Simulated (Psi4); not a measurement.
C$_{3}$H$_{6}$O$_{3}$ (SMILES OCC1OCO1), singlet, geometry from GFN2-xTB; MP2/def2-TZVPPD in Psi4.

The Psi4 input:
```
memory 2 GB

molecule {
0 1
  O    -2.25315867    0.43964156    0.21651823
  C    -1.27266184   -0.50302096   -0.11343080
  C     0.07999519   -0.11940556    0.48543216
  O     0.69544396    0.98144217   -0.17428804
  C     1.76116687    0.10858399   -0.47526530
  O     1.14363768   -0.99334522    0.15402663
  H    -1.95155526    1.30815283   -0.07800968
  H    -1.16053313   -0.60553119   -1.20187779
  H    -1.58810369   -1.46008657    0.30665503
  H    -0.01365365    0.05058471    1.56949947
  H     2.70308269    0.40414818    0.00664473
  H     1.91237805   -0.03612108   -1.55338269
}

set basis def2-tzvppd
set freeze_core true

energy('mp2')
print_variables()
```

Output, abridged:

```
    SCF Algorithm Type (re)set to DF.

   => Loading Basis Set <=

    Name: DEF2-TZVPPD
    Role: ORBITAL
    Keyword: BASIS

         ---------------------------------------------------------
                                   SCF
               by Justin Turney, Rob Parrish, Andy Simmonett
                          and Daniel G. A. Smith
                              RHF Reference
         ---------------------------------------------------------

  ==> Geometry <==

    Molecular point group: c1
    Full point group: C1

    Geometry (in Angstrom), charge = 0, multiplicity = 1:

       Center              X                  Y                   Z               Mass
    ------------   -----------------  -----------------  -----------------  -----------------
         O           -2.254266291539     0.435931467306     0.206054854700    15.994914619570
         C           -1.273769461539    -0.506731052694    -0.123894175300    12.000000000000
         C            0.078887568461    -0.123115652694     0.474968784700    12.000000000000
         O            0.694336338461     0.977732077306    -0.184751415300    15.994914619570
         C            1.760059248461     0.104873897306    -0.485728675300    12.000000000000
         O            1.142530058461    -0.997055312694     0.143563254700    15.994914619570
         H           -1.952662881539     1.304442737306    -0.088473055300     1.007825032230
         H           -1.161640751539    -0.609241282694    -1.212341165300     1.007825032230
         H           -1.589211311539    -1.463796662694     0.296191654700     1.007825032230
         H           -0.014761271539     0.046874617306     1.559036094700     1.007825032230
         H            2.701975068461     0.400438087306    -0.003818645300     1.007825032230
         H            1.911270428461    -0.039831172694    -1.563846065300     1.007825032230

  Running in c1 symmetry.

  Rotational constants: A =      0.31614  B =      0.08464  C =      0.07333 [cm^-1]
  Rotational constants: A =   9477.68989  B =   2537.52127  C =   2198.36066 [MHz]
  Nuclear repulsion =  257.366860577951343

  Charge       = 0
  Multiplicity = 1
  Electrons    = 48
  Nalpha       = 24
  Nbeta        = 24

  ==> Algorithm <==

  SCF Algorithm Type is DF.
  DIIS enabled.
  MOM disabled.
  Fractional occupation disabled.
  Guess Type is SAD.
  Energy threshold   = 1.00e-08
  Density threshold  = 1.00e-08
  Integral threshold = 1.00e-12

  ==> Primary Basis <==

[...]
  @DF-RHF Final Energy:  -341.77543120464776
    Total Energy =                       -341.7754312046477594
[...]

  //>>>>>>>>>>>>>>>>>>>>>>>>>>>>>>>>>>>//
  //               DFMP2               //
  //<<<<<<<<<<<<<<<<<<<<<<<<<<<<<<<<<<<//

   => Loading Basis Set <=

    Name: (DEF2-TZVPPD AUX)
    Role: RIFIT
    Keyword: DF_BASIS_MP2

	 --------------------------------------------------------
	                          DF-MP2
	      2nd-Order Density-Fitted Moller-Plesset Theory

	        Rob Parrish, Justin Turney, Andy Simmonett,
	           Ed Hohenstein, and C. David Sherrill
	 --------------------------------------------------------

   => Auxiliary Basis Set <=

  Basis Set: (DEF2-TZVPPD AUX)
    Blend: DEF2-TZVPPD-RI
    Number of shells: 234
    Number of basis functions: 786
    Number of Cartesian functions: 960
    Spherical Harmonics?: true
    Max angular momentum: 4

	 --------------------------------------------------------
	                 NBF =   333, NAUX =   786
	 --------------------------------------------------------
	   CLASS    FOCC     OCC    AOCC    AVIR     VIR    FVIR
	   PAIRS       6      24      18     309     309       0
	 --------------------------------------------------------

	-----------------------------------------------------------
	 ==================> DF-MP2 Energies <====================
	-----------------------------------------------------------
	 Reference Energy          =    -341.7754312046477594 [Eh]
	 Singles Energy            =      -0.0000000000000000 [Eh]
	 Same-Spin Energy          =      -0.2994226805978438 [Eh]
	 Opposite-Spin Energy      =      -0.9060625119404657 [Eh]
	 Correlation Energy        =      -1.2054851925383097 [Eh]
	 Total Energy              =    -342.9809163971860926 [Eh]
	-----------------------------------------------------------
	 ================> DF-SCS-MP2 Energies <==================
	-----------------------------------------------------------
	 SCS Same-Spin Scale       =       0.3333333333333333 [-]
	 SCS Opposite-Spin Scale   =       1.2000000000000000 [-]
	 SCS Same-Spin Energy      =      -0.0998075601992813 [Eh]
	 SCS Opposite-Spin Energy  =      -1.0872750143285588 [Eh]
	 SCS Correlation Energy    =      -1.1870825745278402 [Eh]
	 SCS Total Energy          =    -342.9625137791755947 [Eh]
	-----------------------------------------------------------

  Variable Map:
  ----------------------------------------------------------------------------
[...]
  Array Variable Map:
  ----------------------------------------------------------------------------
[...]
[...]
```
